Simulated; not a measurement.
Results of a calculation; reference values are marked as such.
Ds I, 110 electrons, occupied as [Hg] 5f14 6p5.5 6d9.5 7s1 (fractional occupations, a model configuration). Code: a radial shooting solver on a logarithmic mesh with Libxc functionals. Model: Dirac Kohn-Sham, PBE, spin-unpolarised, spherical densities, finite nucleus; open shells are shared between the two j in proportion to 2j + 1; Fermi nuclear charge, rms radius 6.05 fm (estimated from 0.836 A^(1/3) + 0.57 fm).

Unscreened Slater integrals over Kohn-Sham orbitals (cm^-1). Large and small components are both included.

integral          value
F0(6d5/2,6d5/2)   99999
F2(6d5/2,6d5/2)   51493
F4(6d5/2,6d5/2)   33884
F0(6d5/2,6d3/2)  104570
F2(6d5/2,6d3/2)   53898
G2(6d5/2,6d3/2)   53574
G4(6d5/2,6d3/2)   35397
F0(6d5/2,7s1/2)   83754
G2(6d5/2,7s1/2)   32001
F0(6d5/2,6p3/2)  118120
F2(6d5/2,6p3/2)   56138
G1(6d5/2,6p3/2)   63200
G3(6d5/2,6p3/2)   39429
F0(6d3/2,6d3/2)  109820
F2(6d3/2,6d3/2)   57218
F0(6d3/2,7s1/2)   86122
G2(6d3/2,7s1/2)   28597
F0(6d3/2,6p3/2)  125910
F2(6d3/2,6p3/2)   62783
G1(6d3/2,6p3/2)   74738
G3(6d3/2,6p3/2)   46591
F0(7s1/2,7s1/2)   75144
F0(7s1/2,6p3/2)   92090
G1(7s1/2,6p3/2)   12543
F0(6p3/2,6p3/2)  152580
F2(6p3/2,6p3/2)   83441

Cost: the run behind this took 0.28 s of wall time on one thread (processor not recorded).
